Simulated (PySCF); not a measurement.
# Assigning NMR signals

Mapped SMILES: `[CH2:1]=[C:2]([CH3:3])[C@@H:4]1[C:5](=[CH2:6])[C@@H:7]1[O:8][SiH2:9][F:10]`. Hydrogens are named by the atom that carries them. Ha(C1) is cis to C3; Ha(C6) is cis to C4; Ha(Si9) is pro-R; Hb(Si9) is pro-S; Hb(C1) is trans to C3; Hb(C6) is trans to C4.

- σ from GIAO-PBE0/pcSseg-1
- geometry from GFN2-xTB
- program: PySCF 2.14
- rapidly exchanging positions averaged, single conformer, no solvent, non-relativistic

Referencing at the same level of theory: 13C, 1H vs TMS.

Problem. Assign these signals to the numbered atoms. 13C{1H} NMR (computed): δ 151.0 (C), 143.1 (C), 123.2 (CH2), 118.2 (CH2), 59.1 (CH), 33.8 (CH), 27.0 (CH3).

Solution. 
151.0 → C2, fully substituted alkene carbon: the olefinic region
143.1 → C5, fully substituted alkene carbon
123.2 → C1, terminal =CH2 carbon: the olefinic region
118.2 → C6, terminal =CH2 carbon
59.1 → C7, three-membered-ring carbon: deshielded by the electronegative neighbour
33.8 → C4, three-membered-ring carbon
27.0 → C3, allylic methyl carbon: a saturated carbon with 1 carbon neighbour and no heteroatom attached

Problem. Assign these signals to the numbered atoms. 1H NMR (400 MHz, computed): δ 6.37 (br s, 1H), 6.14 (br s, 1H), 5.48 (br s, 1H), 5.22 (br s, 1H), 4.72 (m, 1H), 4.65 (m, 1H), 4.42 (m, 1H), 2.20 (m, 1H), 2.10 (s, 3H).

Solution. 
```tsv
δ (ppm)	atoms	environment	reason
6.37	Hb(C6)	hydrogen on a terminal =CH2 carbon	olefinic region
6.14	Ha(C6)	hydrogen on a terminal =CH2 carbon	–
5.48	Hb(C1)	hydrogen on a terminal =CH2 carbon	–
5.22	Ha(C1)	hydrogen on a terminal =CH2 carbon	–
4.72	Hb(Si9)	hydrogen on a silicon bonded to F, O	–
4.65	Ha(Si9)	hydrogen on a silicon bonded to F, O	–
4.42	H(C7)	hydrogen on a three-membered-ring carbon	its carbon carries O, which withdraws density
2.20	H(C4)	hydrogen on a three-membered-ring carbon	–
2.10	H(C3)	hydrogen on an allylic methyl carbon	allylic position
```

Hb(Si9) and Ha(Si9); H(C4) and H(C3) lie closer than the usual error of such a calculation, so a measured spectrum could show them in the other order.

Splittings by 19F in the carbon and heteronuclear signals aren't shown, as no couplings were computed. Shifts are as computed. Against solution values, carbons near 30 ppm lie about +3 ppm off and those near 130 ppm about +5 ppm. Of 1211 compounds with measured shifts, 218 miss one by over three times the rms of a fit or turn the order of signals round; such compounds aren't used in these exercises. Multiplicities follow the n + 1 count of equivalent neighbours, as no J values were calculated; m marks all less simple cases, F and P coupling included.

Time and hardware: the PBE0/pcSseg-1 NMR shielding run behind this (21 atoms in its input) took 1.9 min on one thread of Arm Neoverse N1, with a peak memory of 1.1 GiB. The host was shared with other jobs.
